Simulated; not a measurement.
A geometry relaxed with B3LYP-D3(BJ)/def2-TZVP, charge 0, multiplicity 3:

```xyz
4

O      1.3801    -0.5172    -0.1263
Si    -0.0789     0.0237     0.4505
H     -1.0824    -0.9019    -0.1774
H     -0.2188     1.3954    -0.1467
```

Q: Write the SMILES and the bond lengths and angles.

A: `O=[SiH2]` (silanone), here in its triplet state, which lies above the planar singlet ground state. The triplet is pyramidal at Si with a single Si–O bond, and is better drawn as the diradical `[O][SiH2]`.
Bonded distances (Å): O1–Si2 1.659, Si2–H3 1.503, Si2–H4 1.503. Angles (°): O1–Si2–H3 104.0, O1–Si2–H4 104.0, H3–Si2–H4 109.5.
